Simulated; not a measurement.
`Cl[SiH2]O[SiH](Cl)Cl` + `CO[SiH](F)SC` → `CO[SiH](F)S[SiH2]Cl` + `CO[SiH](Cl)Cl`  (redistribution)

Calculated with an electronic-structure code (gas phase, PBE0-D4/def2-TZVP geometries, no zero-point term in ΔE). CCSD(T)/CBS adds triple-zeta CCSD(T) − MP2 to the extrapolated MP2 energy (def2 sets, frozen cores). DFT in def2-TZVPP. B3LYP here is the variant with VWN-RPA as its local correlation; programs differ in this. Each species was taken in one conformer, which may not be the lowest.

```csv
level,ΔE (kJ/mol)
B2PLYP,89.5
B3LYP,87.9
HF/def2-TZVPP,98.8
CCSD/def2-TZVPP,90.8
```

What does CCSD(T)/CBS give? (Best estimate.)

Computed: +89.0 kJ/mol. The listed levels differ from it by 0.5, -1.1, 9.8, 1.8 kJ/mol.

Largest T1 diagnostic among the species: 0.011.

From PBE to PBE0 (25 % exact exchange), in def2-TZVPP and without D4, ΔE moves by +5.0 kJ/mol. In def2-TZVPP, CCSD(T) changes the Hartree–Fock value by −10.7 kJ/mol (the triples alone add −2.6 kJ/mol) and MP2 changes it by −9.3 kJ/mol.

CCSD(T)/CBS has its own doubt, a few kJ/mol and more with outer-core shells, so smaller differences from it don't rank the levels.

Wall-clock time of a run on species here: PBE0-D4/def2-TZVP vibrational analysis, 2.3 min. It ran on 4 threads of Arm Neoverse V1. Shared host; development build.
